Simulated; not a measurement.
The numbers below are computed, except where a source is named.
All-electron atom: Rf11+ in [Rn] 5f7.

Code: a radial shooting solver on a logarithmic mesh with Libxc functionals. Model: Dirac Kohn-Sham, PBE, spin-unpolarised, spherical densities, point nucleus; open shells are shared between the two j in proportion to 2j + 1.

Energy parts (eV):
part                       energy
total                 -1054250.56
kinetic                1415402.32
electron-nucleus      -2818466.32
Hartree                 365084.28
exchange-correlation    -16270.85

Orbitals (lengths in bohr, moments of r in powers of bohr; r(max) is where P^2 peaks):
| orbital | occ. | eigenvalue (eV) | <r^2> | r(max) | small-component weight |
|---|---|---|---|---|---|
| 1s1/2 | 2 | -157994.4 | 0.0001798 | 0.006307 | 1.72e-01 |
| 2s1/2 | 2 | -31166.52 | 0.002595 | 0.03963 | 4.16e-02 |
| 2p1/2 | 2 | -30142.21 | 0.001734 | 0.02710 | 4.18e-02 |
| 2p3/2 | 4 | -22932.69 | 0.002889 | 0.03777 | 3.32e-02 |
| 3s1/2 | 2 | -8320.981 | 0.01697 | 0.1130 | 1.45e-02 |
| 3p1/2 | 2 | -7862.054 | 0.01505 | 0.1038 | 1.45e-02 |
| 3p3/2 | 4 | -6147.830 | 0.02106 | 0.1247 | 1.19e-02 |
| 3d3/2 | 4 | -5470.880 | 0.01555 | 0.09489 | 1.18e-02 |
| 3d5/2 | 6 | -5153.618 | 0.01710 | 0.1002 | 1.12e-02 |
| 4s1/2 | 2 | -2421.851 | 0.07686 | 0.2504 | 5.52e-03 |
| 4p1/2 | 2 | -2209.300 | 0.07559 | 0.2456 | 5.41e-03 |
| 4p3/2 | 4 | -1735.076 | 0.1006 | 0.2844 | 4.43e-03 |
| 4d3/2 | 4 | -1413.695 | 0.09694 | 0.2707 | 4.20e-03 |
| 4d5/2 | 6 | -1331.880 | 0.1043 | 0.2811 | 3.99e-03 |
| 4f5/2 | 6 | -909.0380 | 0.09220 | 0.2326 | 3.64e-03 |
| 4f7/2 | 8 | -885.7417 | 0.09552 | 0.2371 | 3.55e-03 |
| 5s1/2 | 2 | -731.4924 | 0.3047 | 0.5044 | 2.00e-03 |
| 5p1/2 | 2 | -641.6915 | 0.3214 | 0.5130 | 1.89e-03 |
| 5p3/2 | 4 | -511.8578 | 0.4223 | 0.5873 | 1.52e-03 |
| 5d3/2 | 4 | -382.5173 | 0.4862 | 0.6135 | 1.31e-03 |
| 5d5/2 | 6 | -362.8619 | 0.5220 | 0.6352 | 1.24e-03 |
| 6s1/2 | 2 | -256.5704 | 1.197 | 0.9966 | 6.37e-04 |
| 6p1/2 | 2 | -223.9780 | 1.348 | 1.049 | 5.69e-04 |
| 5f5/2 | 3 | -212.1419 | 0.7311 | 0.7005 | 8.78e-04 |
| 5f7/2 | 4 | -208.1477 | 0.7560 | 0.7123 | 8.52e-04 |
| 6p3/2 | 4 | -192.0517 | 1.742 | 1.199 | 4.57e-04 |

The highest occupied level is 6p3/2 at -192.05 eV. For comparison, the ionisation energy in NIST's Atomic Spectra Database is 225 eV (theoretical). In exact Kohn-Sham theory the highest level is minus the ionisation energy, but local and semilocal functionals leave it too shallow, through self-interaction and a potential that decays too fast; potentials with the right tail come closer. The density falls to 0.001 e/bohr^3 at r = 2.50 bohr.

Beside tabulated values, note that spin-unpolarised runs miss the spin-polarisation part of the exchange energy of open shells.

Cost: the calculation behind this took 0.27 s of wall time on one thread (processor not recorded).
